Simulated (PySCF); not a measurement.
## Ionisation energy of Rn by level of theory

Rn [Rn] (1S) → Rn⁺ [Xe] 4f14 5d10 6s2 6p5 (2P), as a difference of total energies. Calculation: PySCF 2.14, in def2-QZVPPD with the def2 core potential (60 electrons) (8s7p5d4f1g, 91 functions); scalar relativity through the core potential. Correlated levels: valence: 5s2 5p6 5d10 frozen; valence and next inner shell: nothing frozen outside the core potential. The calculations carry no spin-orbit coupling.

Q: Order these methods by the ionisation energy they give, lowest first.
A. PBE0
B. r2SCAN0
C. MP2 (valence and next inner shell)
D. PBE

A: D (11.605 eV), A (11.659 eV), B (11.694 eV), C (11.810 eV).

The reference lies between the lowest fine-structure levels, while these numbers refer to the centres of the terms.

Errors of the correlated levels include the incompleteness of this basis and the frozen core.

For comparison: 10.748 eV (measured; NIST Atomic Spectra Database, ionization energies).
